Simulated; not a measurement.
Ce XLIV, 15 electrons, occupied as [Ne] 3s2 3p3. Method: Dirac Kohn-Sham, revPBE, spin-unpolarised, spherical densities, finite nucleus; open shells are shared between the two j in proportion to 2j + 1; Fermi nuclear charge, rms radius 4.8771 fm; computed with a radial shooting solver on a logarithmic mesh with Libxc functionals.

Radial electron density D(r) = 4 pi r^2 rho(r):

| r (bohr) | D(r) (e/bohr) |
|---|---|
| 0.001487 | 5.447 |
| 0.001845 | 7.729 |
| 0.00229 | 10.86 |
| 0.002842 | 15.06 |
| 0.003528 | 20.56 |
| 0.004413 | 27.84 |
| 0.005477 | 36.40 |
| 0.006798 | 46.20 |
| 0.008437 | 56.56 |
| 0.01047 | 66.27 |
| 0.013 | 73.69 |
| 0.01613 | 77.16 |
| 0.02018 | 75.77 |
| 0.02504 | 70.82 |
| 0.03108 | 66.02 |
| 0.03858 | 66.20 |
| 0.04788 | 73.89 |
| 0.05942 | 85.34 |
| 0.07375 | 90.46 |
| 0.09226 | 79.46 |
| 0.1145 | 55.88 |
| 0.1421 | 34.69 |
| 0.1764 | 27.40 |
| 0.2189 | 28.02 |
| 0.2717 | 23.13 |
| 0.3372 | 12.03 |
| 0.4218 | 3.346 |
| 0.5236 | 0.4919 |
| 0.6498 | 0.03207 |
| 0.8064 | 0.0007783 |

D(r) has 3 maxima, at r = 0.0169, 0.0720, 0.215 bohr, and minima at 0.0345, 0.181 bohr, inside which lie 2.07, 10.64 electrons.

The run behind this took 0.06 s (wall time) on one thread (processor not recorded).
